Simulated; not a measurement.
Correlation energies of C$_{2}$H$_{8}$FNSi (`CC(N)[SiH2]F`) by basis set

Z-matrix (Å, degrees):
```
C
C 1 1.520
H 1 1.093 2 110.1
H 1 1.095 2 111.3 3 -119.2
H 1 1.093 2 111.6 3 120.5
N 2 1.468 1 109.8 3 54.4
Si 2 1.880 1 111.8 3 179.0
H 2 1.097 1 108.2 3 -62.0
H 6 1.013 2 111.1 1 179.9
H 6 1.014 2 110.5 1 61.4
F 7 1.608 2 107.9 1 -176.0
H 7 1.488 2 109.6 1 -59.6
H 7 1.488 2 114.4 1 64.9
```

Total charge 0; spin multiplicity 1. The geometry is a stationary point of PBE0-D4/def2-TZVP. It is one conformer, not always the lowest. Frozen core, restricted reference. CBS rows extrapolate triple and quadruple zeta; past MP2 they add the triple-zeta difference.

```json
{"basis": "def2-SVP", "HF (Eh)": "-522.99285", "MP2 corr.": "-0.74465", "CCSD corr.": "-0.79955", "(T)": "-0.01956", "CCSD(T) total": "-523.81196"}
{"basis": "def2-TZVPP", "HF (Eh)": "-523.38340", "MP2 corr.": "-0.94209", "CCSD corr.": "-0.98678", "(T)": "-0.03482", "CCSD(T) total": "-524.40500"}
{"basis": "def2-QZVPP", "HF (Eh)": "-523.40413", "MP2 corr.": "-1.01375", "CCSD corr.": "–", "(T)": "–", "CCSD(T) total": "–"}
{"basis": "CBS(def2)", "HF (Eh)": "-523.40699", "MP2 corr.": "-1.06683", "CCSD corr.": "-1.11151", "(T)": "as TZ", "CCSD(T) total": "-524.55332"}
```

Wall-clock times of runs on this molecule (13 atoms): PBE0-D4/def2-SVP single point, 0.85 s; CCSD(T)/def2-SVP single point, 4.2 s; PBE0-D4/def2-TZVP relaxation, 24 s; PBE0-D4/def2-TZVP vibrational analysis, 2.2 min. They ran on 4 threads of Intel Xeon Platinum 8488C. The hosts were shared, so the times are rough. The program was a development build.
